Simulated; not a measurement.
Reaction (formal exchange of groups at the Se–B bond): `[SiH3]NB[SeH]` + `OC(F)[SiH3]` → `OC(F)([SiH3])[SeH]` + `BN[SiH3]`

Calculated with an electronic-structure code (gas phase, PBE0-D4/def2-TZVP geometries, no zero-point term in ΔE). CCSD(T)/CBS is the MP2 limit (def2-TZVPP, def2-QZVPP) plus CCSD(T) − MP2 in def2-TZVPP, frozen cores. DFT in def2-TZVPP. For Se outer-core shells are correlated without core-valence functions, which leaves a few kJ/mol of doubt a bond. Scalar relativity is left out up to krypton. Each species was taken in one conformer, which may not be the lowest.

`[SiH3]NB[SeH]`:

Z-matrix (Å, degrees):
```
Si
N 1 1.744
H 1 1.487 2 110.4
H 1 1.480 2 107.5 3 120.4
H 1 1.487 2 110.4 3 -119.1
B 2 1.401 1 125.8 3 -120.5
H 2 1.011 1 116.7 3 59.4
Se 6 1.946 2 125.1 1 180.0
H 6 1.195 2 120.4 1 -0.0
H 8 1.471 6 97.2 2 -0.1
```

`OC(F)[SiH3]`:

Cartesian coordinates in Å:
```
O -0.915 -0.867 1.032
C -0.539 0.289 0.385
F -1.592 0.757 -0.407
Si 0.956 -0.091 -0.745
H -1.567 -0.661 1.710
H -0.335 1.104 1.093
H 0.593 -1.191 -1.668
H 1.289 1.140 -1.504
H 2.110 -0.480 0.105
```

`OC(F)([SiH3])[SeH]`:

```xyz
10

O    -1.167    0.854    1.138
C    -0.020    0.574    0.431
F     1.075    0.654    1.277
Si    0.000   -1.135   -0.430
Se    0.077    2.023   -0.901
H    -1.361    0.119    1.731
H     1.278   -1.297   -1.163
H    -1.162   -1.218   -1.344
H    -0.121   -2.173    0.634
H     1.401    1.599   -1.373
```

`BN[SiH3]`:

Z-matrix (Å, degrees):
```
Si
N 1 1.745
H 1 1.487 2 110.4
H 1 1.480 2 107.6 3 -120.5
H 1 1.487 2 110.4 3 119.0
B 2 1.399 1 126.7 3 120.4
H 2 1.011 1 116.7 3 -59.6
H 6 1.198 2 119.6 1 -180.0
H 6 1.198 2 119.0 1 -0.0
```

| level | ΔE (kJ/mol) | difference from CCSD(T)/CBS |
| --- | --- | --- |
| r2SCAN-D4 | 108.5 | -1.2 |
| PBE0-D4 | 111.8 | 2.1 |
| B2PLYP | 111.4 | 1.7 |
| PBE | 108.0 | -1.7 |
| r2SCAN | 109.0 | -0.7 |
| PBE0 | 114.3 | 4.6 |
| HF/def2-QZVPP | 124.2 | 14.5 |
| MP2/def2-QZVPP | 110.7 | 1.0 |
| MP2/CBS(def2) | 110.6 | 0.9 |
| CCSD/CBS(def2) | 113.0 | 3.3 |
| CCSD(T)/CBS | 109.7 | 0 |

Largest T1 diagnostic among the species: 0.012.

The D4 term adds −5.1 kJ/mol with B3LYP and −2.5 kJ/mol with PBE0; it sums over pairs of atoms, weighted by their polarisabilities, and B3LYP, whose exchange is more repulsive, gets the larger term. In def2-TZVPP, CCSD(T) changes the Hartree–Fock value by −14.2 kJ/mol (the triples alone add −3.3 kJ/mol) and MP2 changes it by −13.3 kJ/mol. From PBE to PBE0 (25 % exact exchange), in def2-TZVPP and without D4, ΔE moves by +6.3 kJ/mol.

B3LYP here is the variant with VWN-RPA as its local correlation; programs differ in this.

CCSD(T)/CBS has its own doubt, a few kJ/mol and more with outer-core shells, so smaller differences from it don't rank the levels.

Wall-clock times of runs on species here (9 to 10 atoms): PBE0-D4/def2-TZVPP single point (4 runs), 1 to 3.8 s each; r2SCAN-D4/def2-TZVPP single point (4 runs), 1.9 to 6.5 s each; MP2/def2-QZVPP single point (4 runs), 6 to 31 s each; PBE0-D4/def2-TZVP relaxation (4 runs), 9 to 47 s each; PBE0-D4/def2-TZVP vibrational analysis (3 runs), 32 s to 2.7 min each; CCSD(T)/def2-TZVPP single point (4 runs), 13 s to 3.1 min each. They ran on 2 to 4 threads of various AMD EPYC and Arm Neoverse processors. The hosts were shared with other jobs. The program was a development build.
